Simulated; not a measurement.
Reactions of C3H11NSi, SMILES `CCN(C)[SiH3]`.

Program: an electronic-structure code. Geometries: PBE0-D4/def2-TZVP. ΔE: electronic, gas phase. CBS: MP2 limit from def2 TZ/QZ plus the TZ coupled-cluster correction, frozen cores. This one scheme is used for every species. Functionals use def2-TZVPP. Triplets are unrestricted, without spin–orbit coupling. def2 core potentials past Kr. For Ga, Ge, Hf outer-core shells are correlated without core-valence functions, which leaves a few kJ/mol of doubt a bond. Scalar relativity is left out up to krypton. Each species was taken in one conformer, which may not be the lowest.

```
                                                                                        reaction  CCSD(T)/CBS(def2) (kcal/mol)
                              `CCN(C)[SiH3]` + `[NH2][GeH2][F]` → `C[NH][GeH2][F]` + `CCN[SiH3]`                             ?
            `CCN(C)[SiH3]` + `C[O][Ga]([OH])[SH]` → `C[O][Ga]([SH])[O][SiH3]` + ethylmethylamine                             ?
                                     `CCN(C)[SiH3]` + `C[SiH](O)F` → `CCO[SiH](C)F` + `CN[SiH3]`                           5.1
                                                `CCN(C)[SiH3]` → `[CH2]` (triplet) + `CCN[SiH3]`                          96.7
                                                    `CCN(C)[SiH3]` → ethylmethylamine + `[SiH2]`                             ?
                                      `CCN(C)[SiH3]` + `N[SiH2]CO` → `C[SiH](N)CO` + `CCN[SiH3]`                         -18.9
                                           `CCN(C)[SiH3]` + `O[SiH]` → `CO[SiH]` + `CN(C)[SiH3]`                          13.4
                                              `CCN(C)[SiH3]` → `CN(C)[SiH3]` + `[CH2]` (triplet)                         105.4
`CCN(C)[SiH3]` + `[OH][Hf]([Cl])([Cl])[Cl]` → `[SiH3][O][Hf]([Cl])([Cl])[Cl]` + ethylmethylamine                         -16.8
                             `CCN(C)[SiH3]` + `NC(O)(O)F` → `NC(O)(F)O[SiH3]` + ethylmethylamine                          -9.6
```

(1) Fill in the missing values. (An estimate is asked.)

Largest T1 diagnostic: 0.016, for `O[SiH]`.

## Answers

(1) Computed: `CCN(C)[SiH3]` + `[NH2][GeH2][F]` → `C[NH][GeH2][F]` + `CCN[SiH3]`: +2.3 kcal/mol; `CCN(C)[SiH3]` + `C[O][Ga]([OH])[SH]` → `C[O][Ga]([SH])[O][SiH3]` + ethylmethylamine: -13.8 kcal/mol; `CCN(C)[SiH3]` → ethylmethylamine + `[SiH2]`: +66.3 kcal/mol.

Wall times of runs on species here (3 to 16 atoms): PBE0-D4/def2-TZVPP single point (21 runs), 0.25 to 10 s each on 2 to 4 threads, plus one NVIDIA H100 GPU for 3 of the runs; PBE0-D4/def2-TZVP relaxation (21 runs), 1.3 s to 2.7 min each on 2 to 4 threads, plus one NVIDIA H100 GPU for 4 of the runs; CCSD(T)/def2-TZVPP single point (21 runs), 0.35 s to 20 min each on 2 to 4 threads, plus one NVIDIA H100 GPU for 5 of the runs; PBE0-D4/def2-TZVP vibrational analysis (17 runs), 0.9 s to 5 min each on 2 to 4 threads, plus one NVIDIA H100 GPU for one of the runs. They ran on various AMD EPYC, Arm Neoverse and Intel Xeon processors (where recorded). Some hosts and some GPUs were shared with other jobs. The program was a development build.
